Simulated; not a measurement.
Born–Oppenheimer molecular dynamics of AlF$_{2}$H$_{5}$O$_{3}$ (11 atoms, charge 0, multiplicity 1). It starts from a rough guess of a transition structure, not a stationary point.

The calculation used UKS PBE-D4/STO-3G.

| Item | Value |
| --- | --- |
| ensemble | NVE (velocity Verlet) |
| time step | 0.5 fs |
| steps asked | 150 |
| starting velocities drawn for | 300 K |
| seed | 702630 |

Frames 2.5 fs apart, positions in Å, forces in eV/Å.

Velocities at 30.0 fs (Å/ps):

```
Al -7.67 6.42 -8.11
F 9.42 0.47 -1.47
O 8.58 8.75 2.53
O 7.64 -17.27 2.80
H 0.79 -20.19 15.93
O 0.42 0.06 16.82
H 17.43 -1.59 -1.97
F -4.61 0.86 -6.33
H -80.28 -75.77 -25.61
H -60.10 79.08 -28.18
H -27.39 -44.17 52.62
```

```xyz
11
Properties=species:S:1:pos:R:3:forces:R:3 time_fs=30.0 energy_less_start_eV=-2.270 T=2247
Al -0.405 0.396 -0.354 -4.54 5.15 0.33
F 1.013 0.042 -0.983 4.24 -0.56 -3.52
O -1.664 -0.465 -1.099 -0.83 -0.47 -0.51
O -0.507 2.159 -0.184 -2.00 -1.54 -1.58
H 0.887 -0.881 1.123 1.13 0.01 -0.10
O -0.082 -0.296 1.186 -2.73 -2.82 3.44
H 1.615 -0.678 -0.372 0.77 -0.94 1.83
F 1.876 -1.232 0.636 1.02 -0.54 -1.00
H -2.255 0.180 -1.654 0.46 -0.07 0.40
H 0.227 2.568 0.352 1.52 -0.05 0.99
H -0.758 -1.107 1.372 0.96 1.82 -0.29
11
Properties=species:S:1:pos:R:3:forces:R:3 time_fs=32.5 energy_less_start_eV=-2.078 T=2083
Al -0.428 0.417 -0.373 -1.49 3.65 1.50
F 1.042 0.042 -0.992 2.86 -0.70 -2.24
O -1.646 -0.444 -1.094 -2.73 -0.91 -1.73
O -0.492 2.114 -0.180 -1.24 0.37 -0.76
H 0.911 -0.923 1.156 -0.41 0.93 -0.27
O -0.086 -0.302 1.234 -2.69 -3.46 2.40
H 1.671 -0.700 -0.331 -0.55 0.46 0.22
F 1.867 -1.231 0.619 2.11 -1.64 0.26
H -2.425 -0.016 -1.693 2.07 -0.21 1.49
H 0.125 2.765 0.313 0.36 -1.22 0.06
H -0.781 -1.143 1.485 1.70 2.74 -0.91
11
Properties=species:S:1:pos:R:3:forces:R:3 time_fs=35.0 energy_less_start_eV=-1.889 T=1919
Al -0.455 0.447 -0.389 0.91 0.99 1.93
F 1.081 0.041 -1.008 0.95 -0.30 -1.17
O -1.637 -0.427 -1.096 -1.92 -1.79 -1.08
O -0.482 2.070 -0.180 -0.05 3.70 0.52
H 0.916 -0.914 1.174 -0.92 0.99 -0.25
O -0.100 -0.320 1.290 1.15 1.08 -0.50
H 1.698 -0.696 -0.280 -1.08 1.45 -1.54
F 1.863 -1.236 0.603 2.20 -2.39 1.93
H -2.482 -0.218 -1.653 1.31 0.62 0.82
H 0.050 2.888 0.281 -0.91 -3.01 -1.01
H -0.722 -1.038 1.553 -1.64 -1.34 0.34
11
Properties=species:S:1:pos:R:3:forces:R:3 time_fs=37.5 energy_less_start_eV=-1.671 T=1729
Al -0.480 0.478 -0.401 1.64 -1.97 1.73
F 1.123 0.038 -1.028 -1.20 1.10 -1.45
O -1.634 -0.416 -1.101 1.44 -1.72 0.73
O -0.473 2.038 -0.177 -1.21 2.33 -0.46
H 0.877 -0.854 1.177 0.68 -0.60 -0.38
O -0.111 -0.334 1.346 0.88 3.23 -1.86
H 1.669 -0.622 -0.298 0.14 -0.49 0.44
F 1.867 -1.247 0.592 0.61 -0.74 1.17
H -2.476 -0.386 -1.571 -1.65 0.90 -0.88
H -0.067 2.853 0.200 0.58 0.06 0.39
H -0.751 -1.001 1.639 -1.90 -2.11 0.58
11
Properties=species:S:1:pos:R:3:forces:R:3 time_fs=40.0 energy_less_start_eV=-0.942 T=1109
Al -0.501 0.505 -0.410 2.08 -4.77 1.45
F 1.161 0.039 -1.053 -2.50 1.89 -1.53
O -1.627 -0.412 -1.104 -0.51 -1.63 -0.61
O -0.468 2.015 -0.177 -1.75 1.58 -0.95
H 0.872 -0.827 1.158 0.94 -1.54 -0.07
O -0.119 -0.337 1.395 -3.17 0.27 -0.49
H 1.647 -0.573 -0.296 0.94 -1.53 1.21
F 1.873 -1.261 0.586 -0.18 0.20 0.80
H -2.537 -0.503 -1.523 0.37 0.83 0.30
H -0.149 2.832 0.144 1.43 3.01 1.35
H -0.872 -1.069 1.748 2.36 1.68 -1.45
11
Properties=species:S:1:pos:R:3:forces:R:3 time_fs=42.5 energy_less_start_eV=-0.629 T=838
Al -0.518 0.522 -0.414 2.78 -6.95 1.34
F 1.191 0.045 -1.082 -2.35 0.95 0.24
O -1.623 -0.414 -1.110 -1.81 -1.90 -1.34
O -0.469 2.001 -0.179 0.33 8.86 1.42
H 0.911 -0.880 1.139 -1.15 -0.42 0.78
O -0.137 -0.339 1.441 -0.84 0.05 -1.49
H 1.670 -0.599 -0.242 -0.03 0.35 -1.36
F 1.878 -1.274 0.582 0.33 -0.73 1.55
H -2.583 -0.568 -1.462 1.55 1.03 0.82
H -0.163 2.938 0.150 -0.57 -2.33 -0.70
H -0.875 -1.058 1.781 1.75 1.10 -1.26
11
Properties=species:S:1:pos:R:3:forces:R:3 time_fs=45.0 energy_less_start_eV=-0.598 T=812
Al -0.528 0.524 -0.416 3.21 -5.99 1.65
F 1.214 0.055 -1.110 -2.44 0.60 0.92
O -1.623 -0.423 -1.120 1.06 -1.27 -0.59
O -0.470 2.017 -0.177 -0.12 6.41 0.77
H 0.891 -0.960 1.161 -1.30 0.69 0.52
O -0.158 -0.339 1.481 4.13 3.32 -3.77
H 1.696 -0.613 -0.254 -0.42 0.63 -1.36
F 1.884 -1.290 0.583 0.00 -0.73 1.44
H -2.557 -0.576 -1.361 -1.25 0.52 0.02
H -0.197 2.939 0.128 -0.13 -1.13 -0.25
H -0.796 -1.002 1.749 -2.74 -3.04 0.64
11
Properties=species:S:1:pos:R:3:forces:R:3 time_fs=47.5 energy_less_start_eV=-0.796 T=981
Al -0.532 0.512 -0.414 3.56 -2.64 2.21
F 1.229 0.067 -1.136 -2.81 0.93 0.46
O -1.621 -0.437 -1.133 0.73 -1.49 -1.12
O -0.472 2.055 -0.173 -1.74 -1.86 -1.43
H 0.804 -1.003 1.210 0.59 0.80 -0.53
O -0.166 -0.329 1.508 0.82 0.11 -2.34
H 1.701 -0.599 -0.335 0.02 -0.90 1.03
F 1.891 -1.308 0.588 -1.24 0.50 0.32
H -2.591 -0.549 -1.250 -1.04 0.58 0.32
H -0.232 2.903 0.100 1.40 3.99 1.45
H -0.835 -1.081 1.736 -0.30 -0.01 -0.37
11
Properties=species:S:1:pos:R:3:forces:R:3 time_fs=50.0 energy_less_start_eV=-0.782 T=970
Al -0.527 0.495 -0.407 4.10 0.12 2.59
F 1.235 0.081 -1.160 -2.75 0.56 0.82
O -1.617 -0.456 -1.150 -2.63 -1.97 -1.60
O -0.479 2.091 -0.172 -0.52 1.60 -0.13
H 0.748 -1.001 1.231 1.57 0.52 -0.83
O -0.170 -0.319 1.527 -1.98 -2.58 -1.54
H 1.704 -0.630 -0.366 0.01 -0.91 1.37
F 1.893 -1.324 0.594 -1.74 0.91 -0.14
H -2.672 -0.488 -1.123 2.06 0.77 0.50
H -0.203 3.028 0.134 -0.04 -1.72 -0.25
H -0.901 -1.171 1.707 1.91 2.70 -0.80
11
Properties=species:S:1:pos:R:3:forces:R:3 time_fs=52.5 energy_less_start_eV=-1.227 T=1350
Al -0.513 0.478 -0.395 4.26 1.77 2.40
F 1.232 0.097 -1.181 -2.33 -0.52 2.03
O -1.621 -0.483 -1.172 -2.04 -1.30 -1.03
O -0.488 2.131 -0.173 -0.50 1.07 -0.17
H 0.775 -0.965 1.206 0.66 0.57 -0.19
O -0.181 -0.316 1.539 0.06 -1.11 -2.38
H 1.706 -0.708 -0.325 -0.41 0.60 -0.38
F 1.890 -1.338 0.600 -1.49 0.50 0.30
H -2.648 -0.384 -0.968 1.52 0.40 0.18
H -0.169 3.082 0.164 -0.28 -2.89 -0.51
H -0.869 -1.120 1.635 0.55 0.89 -0.24
11
Properties=species:S:1:pos:R:3:forces:R:3 time_fs=55.0 energy_less_start_eV=-1.325 T=1439
Al -0.490 0.464 -0.377 3.78 2.52 1.72
F 1.222 0.111 -1.196 -1.96 -1.12 2.66
O -1.633 -0.514 -1.199 0.00 -0.26 -0.25
O -0.500 2.174 -0.174 -2.47 -4.52 -2.23
H 0.841 -0.897 1.171 -0.51 0.21 0.60
O -0.190 -0.317 1.542 4.26 3.31 -3.08
H 1.686 -0.753 -0.303 -0.38 1.38 -1.51
F 1.882 -1.350 0.607 -1.21 0.43 0.50
H -2.542 -0.254 -0.801 -0.27 0.15 0.14
H -0.141 2.991 0.174 1.63 1.44 1.39
H -0.821 -1.037 1.547 -2.86 -3.54 0.06
11
Properties=species:S:1:pos:R:3:forces:R:3 time_fs=57.5 energy_less_start_eV=-1.716 T=1768
Al -0.458 0.456 -0.356 2.72 1.79 0.84
F 1.206 0.122 -1.203 -1.43 -1.15 2.40
O -1.645 -0.546 -1.226 -0.23 1.63 1.82
O -0.520 2.202 -0.184 -2.09 -2.46 -1.75
H 0.884 -0.821 1.168 -0.39 -0.78 0.54
O -0.187 -0.308 1.534 0.11 -0.30 -2.82
H 1.645 -0.726 -0.359 0.14 0.42 -0.25
F 1.870 -1.360 0.615 -1.47 1.57 -0.74
H -2.436 -0.120 -0.632 0.28 -0.86 -1.03
H -0.026 2.949 0.254 1.19 -0.46 0.86
H -0.892 -1.106 1.462 1.16 0.60 0.13
```

Of the whole run (75 fs, mean temperature of the second half 1339 K): The conserved energy stayed within 1.1 meV per atom of its start (net change -0.54 meV per atom), so the integration is sound. The system heated up, since it started high on the potential surface and ran downhill. A run of 0.075 ps of so small a system gives no equilibrium averages. The orbitals stay closed-shell, which can raise the energy where a bond breaks towards radicals; this wasn't checked here. Limits of this set-up: minimal basis.

The run took 7.6 min on 1 thread of Arm Neoverse V2 (shared host), peak memory 0.12 GiB.
